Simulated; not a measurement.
Geometry optimisation, RKS PBE0-D4/def2-SVP.

input.yaml

```yaml
crystal:
  periodic: [false, false, false]
  atoms:
    - { symbol: C, position_ang: [-1.7574, 1.9059, -0.3081] }
    - { symbol: Al, position_ang: [-0.1168, 0.9058, -0.2336] }
    - { symbol: C, position_ang: [0.7323, -0.158, 1.2078] }
    - { symbol: C, position_ang: [1.1954, -1.4339, 0.4662] }
    - { symbol: Si, position_ang: [0.5846, -1.0561, -1.2881] }
    - { symbol: H, position_ang: [-2.2912, 1.9649, 0.6764] }
    - { symbol: H, position_ang: [-1.5558, 2.9967, -0.6182] }
    - { symbol: H, position_ang: [-2.4473, 1.5037, -1.07] }
    - { symbol: H, position_ang: [1.6817, 0.3742, 1.6291] }
    - { symbol: H, position_ang: [0.23526, 2.3625, 0.12091] }
    - { symbol: H, position_ang: [0.5363, -2.31, 0.8827] }
    - { symbol: H, position_ang: [2.232, -1.6385, 0.523] }
    - { symbol: H, position_ang: [1.6718, -0.835, -2.1979] }
    - { symbol: H, position_ang: [-0.5428, -1.8929, -1.7221] }
basis:
  gaussian: { orbitals: def2-SVP }
hamiltonian:
  xc: pbe0
  dispersion: d4
relax:
  f_tol: 0.02
  max_steps: 50
output:
  orbitals: {}
```

Command:

```bash
$ dft run input.yaml --threads 2 --pin off --max-ram 3072MiB --backend cpu --events-out ev --progress --plain --runs-dir out
```

**Question.** Where does it end, and by what steps?

**Answer.** The forces met the threshold. The force dipped under the threshold on the way, but the program's further checks kept it going. After 26 steps the energy has fallen by 4.190 eV; H14 moved furthest, 1.41 Å. Parted: Al2–Si5. Joined: C3–Si5.

| step | energy less start (eV) | largest force component (eV/Å) | accepted |
| --- | --- | --- | --- |
| 0 | 0.0000 | 3.060 | yes |
| 1 | -1.2532 | 1.476 | yes |
| 2 | -1.9193 | 1.349 | yes |
| 3 | -2.5470 | 0.856 | yes |
| 4 | -3.0371 | 0.788 | yes |
| 5 | -3.3893 | 0.759 | yes |
| 6 | -3.6250 | 0.829 | yes |
| 7 | -3.7903 | 0.916 | yes |
| 8 | -3.9504 | 0.537 | yes |
| 9 | -4.0481 | 0.674 | yes |
| 10 | -4.1275 | 0.119 | yes |
| 11 | -4.1550 | 0.415 | yes |
| 12 | -4.1748 | 0.253 | yes |
| 13 | -4.1842 | 0.227 | yes |
| 14 | -4.1863 | 0.111 | yes |
| 15 | -4.1876 | 0.040 | yes |
| 16 | -4.1878 | 0.019 | yes |
| 17 | -4.1881 | 0.023 | yes |
| 18 | -4.1882 | 0.083 | yes |
| 19 | -4.1885 | 0.048 | yes |
| 20 | -4.1888 | 0.018 | yes |
| 21 | -4.1876 | 0.204 | no |
| 22 | -4.1892 | 0.036 | yes |
| 23 | -4.1890 | 0.117 | no |
| 24 | -4.1872 | 0.246 | no |
| 25 | -4.1894 | 0.010 | yes |
| 26 | -4.1897 | 0.017 | yes |

```xyz
14
Properties=species:S:1:pos:R:3
C -1.880 1.503 -0.021
Al 0.064 1.622 0.189
C 1.132 0.028 0.362
C 0.619 -1.410 0.489
Si 1.030 -0.952 -1.259
H -2.385 1.798 0.917
H -2.255 2.185 -0.803
H -2.224 0.485 -0.265
H 2.180 0.176 0.663
H 0.827 3.021 0.128
H -0.434 -1.544 0.762
H 1.277 -2.123 0.998
H 2.282 -1.445 -1.883
H -0.075 -0.655 -2.208
```

Whether the end is a true minimum wasn't checked by a vibrational analysis.

Time of the run: 110 s on 2 threads of Arm Neoverse V1, on a shared host, peak memory 0.29 GiB.
